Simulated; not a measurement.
Initial-state core-level shifts of the thorium ion Th+ when its valence configuration changes from [Rn] 6d1 7s2. All-electron calculation, scalar-relativistic Kohn-Sham, PBE, spin-polarised, spherical densities, finite nucleus; open shells are filled with parallel spins first (spin-orbit coupling, left out, can overturn this in heavy ions); Fermi nuclear charge, rms radius 5.7848 fm. Program: a radial shooting solver on a logarithmic mesh with Libxc functionals. Shifts are changes of the shell-averaged eigenvalues in eV (positive: less bound); the change of the density at the nucleus, which sets a Mossbauer isomer shift, is in e/bohr^3, on a base of 5.728e+06.

valence                  1s      2p      3p      4d  density at nucleus
6d1 7s1.5 7p0.5      -0.622  -0.621  -0.623  -0.623               -78.0
5f1 6d1 7s0.5 7p0.5  +5.004  +5.275  +5.609  +5.531              -340.5
6d0.5 7s2 7p0.5      -1.447  -1.482  -1.476  -1.468               +22.2
7s2 7p1              -2.889  -2.960  -2.949  -2.930               +44.5
5f0.5 6d0.5 7s2      +2.212  +2.323  +2.511  +2.472               -51.6
5f1 6d1 7s1          +5.642  +5.908  +6.241  +6.165              -263.7
6d0.5 7s1.5 7p1      -2.040  -2.074  -2.071  -2.062               -61.8
5f1 7s2              +4.308  +4.522  +4.881  +4.810              -100.3
6d1.5 7s1.5          +0.798  +0.831  +0.824  +0.816               -94.0

Time and hardware: 10 timed runs behind this needed 0.34 to 0.38 s of wall time each (median 0.37 s), on one thread (processor not recorded).
